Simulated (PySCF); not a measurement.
In(H)(Me)2(SH2) (C2H9InS), SMILES S.[CH3][InH][CH3] (of its parts, which are bonded in the computed structure), neutral, multiplicity 1.

Geometry optimised at PBE0-D3(BJ)/def2-SVP. The structure was generated by enumeration; whether it is a known compound was not checked. The def2 effective core potentials stand for the cores of In; spin–orbit coupling is left out.

Level of theory: TDA-CAM-B3LYP/def2-SVPD run with PySCF.

Vertical excitations. The molecule is in vacuum.

Computed excitation energies, oscillator strengths and character:
```tsv
state	energy (eV)	λ (nm)	f	main pairs
S1	5.65	219	0.004	HOMO→LUMO+1 70 %, HOMO→LUMO 17 %
S2	5.89	210	0.009	HOMO−1→LUMO+1 63 %, HOMO−1→LUMO 19 %
S3	5.97	208	0.046	HOMO→LUMO 69 %, HOMO→LUMO+1 17 %
S4	6.35	195	0.011	HOMO−1→LUMO 67 %, HOMO−1→LUMO+1 18 %
S5	6.41	193	0.000	HOMO−2→LUMO+2 57 %, HOMO→LUMO+2 27 %
S6	6.58	188	0.002	HOMO→LUMO+2 68 %, HOMO−2→LUMO+2 23 %
S7	6.76	183	0.074	HOMO−2→LUMO 73 %, HOMO−1→LUMO+2 15 %
S8	6.85	181	0.052	HOMO−1→LUMO+2 74 %, HOMO−2→LUMO 12 %
S9	7.07	175	0.102	HOMO→LUMO+3 65 %
S10	7.20	172	0.222	HOMO→LUMO+5 37 %, HOMO→LUMO+4 28 %, HOMO→LUMO+6 16 %
T1	5.38	230	0	HOMO→LUMO+1 79 %
T2	5.51	225	0	HOMO−1→LUMO+1 73 %
T3	5.73	216	0	HOMO→LUMO 67 %
T4	5.95	208	0	HOMO−2→LUMO+2 75 %
```
Triplets are in the Tamm–Dancoff approximation.
